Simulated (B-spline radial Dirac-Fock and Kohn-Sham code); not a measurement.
Binding energies of Am³⁺

System: the Am³⁺ ion, [Rn] 5f5 7s1 (an excited configuration); nuclear rms radius 5.9048 fm (A = 243).

Model: Dirac-Fock (average of configuration) total-energy differences with a finite nucleus, the Breit interaction including its frequency dependence, and self-energy and vacuum-polarisation corrections. Program: an atomic code on a B-spline grid. No correlation. Energies are counted from the vacuum level. Subshells whose hole state is unreliable or did not converge are left out.

All terms are in eV, carry their sign (relaxation lowers the binding energy) and add up to the binding energy; ⟨r⟩ is the mean radius of the orbital in the initial state.

| subshell | −ε (Koopmans) | relaxation | Gaunt | retardation | QED | binding energy | ⟨r⟩ (bohr) |
| --- | --- | --- | --- | --- | --- | --- | --- |
| K (1s) | 125943.4 | -107.34 | -594.86 | 57.77 | -287.46 | 125011.5 | 0.013 |
| L1 (2s) | 24036.1 | -64.14 | -73.51 | 5.78 | -48.56 | 23855.7 | 0.054 |
| L2 (2p1/2) | 23179.8 | -70.21 | -123.67 | 11.50 | -4.55 | 22992.9 | 0.043 |
| L3 (2p3/2) | 18680.6 | -63.47 | -77.01 | 18.68 | -6.50 | 18552.4 | 0.054 |
| M1 (3s) | 6244.7 | -36.39 | -14.71 | 1.17 | -11.40 | 6183.3 | 0.140 |
| M2 (3p1/2) | 5854.9 | -38.08 | -24.70 | 1.85 | -1.40 | 5792.5 | 0.131 |
| M3 (3p3/2) | 4799.3 | -34.36 | -14.86 | 3.81 | -1.76 | 4752.1 | 0.150 |
| M4 (3d3/2) | 4189.6 | -38.21 | -10.99 | 1.08 | 0.79 | 4142.3 | 0.130 |
| M5 (3d5/2) | 3980.9 | -37.01 | -7.71 | 1.18 | 0.27 | 3937.6 | 0.135 |
| N1 (4s) | 1694.2 | -17.04 | -3.40 | 0.27 | -3.05 | 1671.0 | 0.304 |
| N2 (4p1/2) | 1515.4 | -17.23 | -5.83 | 0.41 | -0.30 | 1492.5 | 0.302 |
| N3 (4p3/2) | 1232.3 | -15.29 | -3.14 | 0.92 | -0.40 | 1214.4 | 0.337 |
| N4 (4d3/2) | 948.1 | -15.64 | -1.81 | 0.14 | 0.24 | 931.0 | 0.333 |
| N5 (4d5/2) | 896.2 | -15.08 | -1.02 | 0.18 | 0.12 | 880.4 | 0.344 |
| N6 (4f5/2) | 521.5 | -16.05 | 0.08 | -0.11 | 0.23 | 505.6 | 0.331 |
| N7 (4f7/2) | 507.8 | -15.75 | 0.44 | -0.10 | 0.18 | 492.6 | 0.336 |
| O1 (5s) | 423.7 | -6.88 | -0.73 | 0.05 | -0.76 | 415.4 | 0.630 |
| O2 (5p1/2) | 350.1 | -6.56 | -1.25 | 0.07 | -0.04 | 342.3 | 0.653 |
| O3 (5p3/2) | 280.7 | -5.57 | -0.58 | 0.20 | -0.07 | 274.7 | 0.728 |
| O4 (5d3/2) | 169.3 | -4.83 | -0.19 | 0.01 | 0.08 | 164.4 | 0.808 |
| O5 (5d5/2) | 158.7 | -4.55 | -0.04 | 0.01 | 0.05 | 154.1 | 0.835 |
| O6,7 (5f) | 42.71 | -2.46 | 0.15 | -0.03 | 0.04 | 40.41 | 1.190 |
| P2 (6p1/2) | 69.29 | -1.25 | -0.21 | 0.01 | 0.00 | 67.84 | 1.501 |
| P3 (6p3/2) | 56.15 | -0.88 | -0.08 | 0.03 | 0.00 | 55.21 | 1.707 |
| Q1 (7s) | 27.15 | -0.07 | -0.02 | 0.00 | -0.03 | 27.03 | 3.151 |

For the deepest level, K (1s), the Breit terms make up -0.430 % of the binding energy, QED -0.230 % and orbital relaxation -0.086 %.

Spin-orbit splittings: 2p 4440.5 eV, 3p 1040.5 eV, 3d 204.6 eV, 4p 278.1 eV, 4d 50.60 eV, 4f 13.08 eV, 5p 67.59 eV, 5d 10.24 eV.

Values without a named source are computed, but for edge energies of neutral atoms, which are taken from tables.
